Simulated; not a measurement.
Effect of the nuclear size on neutral nobelium, [Rn] 5f14 7s2. Calculated with a radial shooting solver on a logarithmic mesh with Libxc functionals: Dirac Kohn-Sham, exchange-only LDA, spin-unpolarised, spherical densities, finite nucleus; Fermi nuclear charge, rms radius 5.9 fm. The rms radius is varied about that value; shifts are against it.

\begin{tabular}{lrrrrrrrrr}
rms radius (fm) & total energy shift (eV) & density at nucleus (e/bohr^3) & 1s1/2 shift (meV) & 2s1/2 shift (meV) & 5p1/2 shift (meV) & 6s1/2 shift (meV) & 6p1/2 shift (meV) & 7s1/2 shift (meV) & 7p1/2 (empty) shift (meV) \\ \hline
4.7899 & -339 & 1.678e+07 & -127000 & -23900 & -45.1 & -83.5 & -1.82 & -3.08 & 1.93 \\
5.5863 & -97.6 & 1.501e+07 & -36500 & -6880 & -13.0 & -24.0 & -0.533 & -0.884 & 0.555 \\
5.8989 & 0 & 1.443e+07 & 0.000 & 0.000 & 0.000 & 0.000 & 0.000 & 0.000 & 0.000 \\
6.1997 & 95.3 & 1.391e+07 & 35600 & 6710 & 12.8 & 23.4 & 0.527 & 0.862 & -0.541 \\
7.1849 & 416 & 1.249e+07 & 156000 & 29300 & 56.1 & 102 & 2.35 & 3.76 & -2.36 \\
\end{tabular}

Slopes of the eigenvalues against <r^2> in GHz/fm^2, as finite differences over the two radii next to the reference (eigenvalue slopes, not the field-shift constants of lines): 1s1/2 2410000, 2s1/2 455000, 5p1/2 863, 6s1/2 1590, 6p1/2 35.5, 7s1/2 58.4, 7p1/2 (empty) -36.7.

Cost: 5 timed runs behind this took 0.18 to 0.2 s of wall time each (median 0.18 s), on one thread (processor not recorded).
